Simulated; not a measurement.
Program: an electronic-structure code.

input.yaml

```yaml
crystal:
  lattice:
    - [5.727565, 0.0, 0.0]
    - [0.0, 8.591347, 0.0]
    - [0.0, 0.0, 19.075]
  atoms:
    - { symbol: Al, position: [0.25, 0.16666667, 0.0524246] }
    - { symbol: Al, position: [0.75, 0.16666667, 0.0524246] }
    - { symbol: Al, position: [0.25, 0.5, 0.0524246] }
    - { symbol: Al, position: [0.75, 0.5, 0.0524246] }
    - { symbol: Al, position: [0.25, 0.83333333, 0.0524246] }
    - { symbol: Al, position: [0.75, 0.83333333, 0.0524246] }
    - { symbol: Al, position: [0.02115245, -0.00700154, 0.15739349] }
    - { symbol: Al, position: [0.49430074, -0.00636375, 0.15189787] }
    - { symbol: Al, position: [-0.03193087, 0.28441329, 0.16158784] }
    - { symbol: Al, position: [0.49257496, 0.31125913, 0.15318117] }
    - { symbol: Al, position: [-0.00580799, 0.65903035, 0.16463492] }
    - { symbol: Al, position: [0.51598673, 0.67100066, 0.14859523] }
    - { symbol: Al, position: [0.26012575, 0.16006598, 0.26843081] }
    - { symbol: Al, position: [0.71254305, 0.16993612, 0.25930128] }
    - { symbol: Al, position: [0.22706616, 0.50607763, 0.25522455] }
    - { symbol: Al, position: [0.70913279, 0.53306914, 0.26356308] }
    - { symbol: Al, position: [0.24958628, 0.83362522, 0.26251178] }
    - { symbol: Al, position: [0.7377131, 0.85999231, 0.26439411] }
    - { symbol: Al, position: [0.04095, 0.004031, 0.36077077] }
    - { symbol: Al, position: [0.53103769, -0.01942625, 0.37713678] }
    - { symbol: Al, position: [-0.00358014, 0.35229145, 0.35341394] }
    - { symbol: Al, position: [0.50417928, 0.35083711, 0.36738579] }
    - { symbol: Al, position: [0.02166799, 0.68595246, 0.3636682] }
    - { symbol: Al, position: [0.49124633, 0.65606174, 0.37034977] }
basis:
  ecutwfc: 420.0
kpoints:
  mp_grid: { grid: [2, 1, 1] }
hamiltonian:
  xc: pbesol
  pseudopotentials: { kind: paw, paw: { folder: soft_1 } }
scf:
  occupations: { method: fermi_dirac, width: 0.15 }
  lower_state_search: "off"
  max_iter: 50
md:
  timestep: 2
  n_steps: 25
  ensemble: nvt_langevin
  temperature: 1350.0
  initial_velocities: maxwell_boltzmann
  seed: 565391
  friction: 0.01
  constraints: [{ sites: [0, 1, 2, 3, 4, 5] }]
  temperature_schedule: [{ n_steps: 500, end_temperature: 100.0 }]
```

Run as:

```bash
$ dft run input.yaml --threads 1 --pin off --max-ram 3072MiB --backend cpu --events-out ev --progress --plain --runs-dir out
```

Question: Does this input run?

Answer: The input was rejected before any iteration.

```
Error: invalid value for `md.temperature_schedule`: takes 500 steps (the sum of its n_steps), more than the run's md.n_steps: 25 — raise that, or shorten the schedule
```

Timing: the PBEsol dynamics run behind this (24 atoms in its input) lasted 0.07 s of wall time on one thread of Arm Neoverse V2, with a peak memory of 0.086 GiB. The host was shared, and the program was a development build.
